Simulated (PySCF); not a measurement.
# ThF: f occupation and spin

Unrestricted PBE0; Th ANO-RCC-VDZP, F ANO-RCC-VDZP; spin-free X2C with a Gaussian nucleus (PySCF 2.14). The search starts from ions with several 5f fillings and holds each by maximum overlap.

The lowest solution has 2Ms+1 = 2, about 0.2 5f electrons, near 2.05 Å.

The lowest solution of each spin and filling, followed along the bond (rough minima from three points):

```tsv
2Ms+1	5f population	⟨S²⟩ at the start	R at minimum (Å)	Te (eV)
2	0.15	0.81	2.05	0.00
4	0.14	3.75	2.07	0.25
```

Solutions at the starting distance of 2.205 Å, counted from the lowest; the search is not exhaustive:

| 2Ms+1 | 5f population | E (eV) | ⟨S²⟩ | ⟨Lz²⟩ | μ (D) |
| --- | --- | --- | --- | --- | --- |
| 2 | 0.15 | 0.00 | 0.81 | 4.0 | -2.68 |
| 4 | 0.14 | 0.17 | 3.75 | 0.0 | -4.28 |
| 2 | 0.21 | 0.22 | 1.33 | 2.4 | -2.47 |
| 4 | 0.19 | 0.42 | 3.75 | 5.0 | -2.72 |
| 4 | 0.20 | 0.42 | 3.75 | 5.0 | -2.65 |
| 2 | 0.14 | 0.84 | 1.75 | 8.0 | -3.76 |
| 4 | 0.28 | 1.01 | 3.75 | 4.0 | -0.56 |
| 2 | 0.30 | 2.60 | 1.74 | 1.1 | 0.23 |
| 4 | 0.33 | 2.90 | 3.75 | 2.1 | -3.35 |
| 2 | 1.13 | 3.33 | 0.75 | 4.0 | -3.35 |
| 4 | 1.12 | 3.41 | 3.76 | 8.0 | -4.59 |

Partly filled real f orbitals mix terms, so no term symbols are given. A population far from a whole number shows f orbitals mixing with d and ligand orbitals, not a clean configuration. A positive dipole means Th(−)F(+).

Spin–orbit coupling is left out, which matters for elements this heavy, above all for dissociation energies. Counting both spins, an empty level lies below a filled one in some of these solutions, because spin and occupation are held. With d or f electrons several states lie close, and the lowest PBE0 determinant need not be the measured ground state.

Timing: a run of the PySCF calculation behind this (2 atoms in its input) took 4.8 min of wall time on 2 threads of Intel Xeon Platinum 8488C (Sapphire Rapids). The host was shared with other jobs.
